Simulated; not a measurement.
Consider the formal hydrolysis of a Ge–C bond: `[CH3][Ge]([F])([F])[C]#N` + H₂O → `[CH3][Ge]([OH])([F])[F]` + `C#N`.

Calculated with an electronic-structure code (gas phase, PBE0-D4/def2-TZVP geometries, no zero-point term in ΔE). CBS: MP2 limit from def2 TZ/QZ plus the TZ coupled-cluster correction, frozen cores. This one scheme is used for every species. DFT in def2-TZVPP. For Ge outer-core shells are correlated without core-valence functions, which leaves a few kJ/mol of doubt a bond. Scalar relativity is left out up to krypton. One conformer a species, not always the lowest.

Q: Is it downhill or uphill in electronic energy at CCSD(T)/CBS, and by how much? (Estimate.)

A: Computed: Downhill: ΔE = -0.41 eV.

Q: What do these levels give: revPBE-D4, BLYP-D4, r2SCANh-D4, ωB97M-V, r2SCAN, PBE0? (An estimate is asked.)

A: the program gave: revPBE-D4 -0.38, BLYP-D4 -0.43, r2SCANh-D4 -0.45, ωB97M-V -0.43, r2SCAN -0.46, PBE0 -0.40 eV.

Largest T1 diagnostic among the species: 0.014.

Leaving LDA and LC-ωPBE aside and taking each functional with its dispersion term where it has one, the values, not all of them listed here, spread over 0.09 eV, from CAM-B3LYP-D4 to revPBE-D4. LDA lies −0.04 eV from PBE without D4. At CCSD(T), def2-SVP lies −0.08 eV from the extrapolated value and def2-TZVPP +0.01 eV.

Wall-clock times of runs on species here (3 to 9 atoms): BLYP-D4/def2-TZVPP single point (4 runs), 0.2 to 2.1 s each; CCSD(T)/def2-TZVPP single point (4 runs), 0.3 s to 5.5 min each. They ran on 2 to 4 threads of Arm Neoverse V1 (where recorded). Some hosts were shared, so the times are rough. The program was a development build.
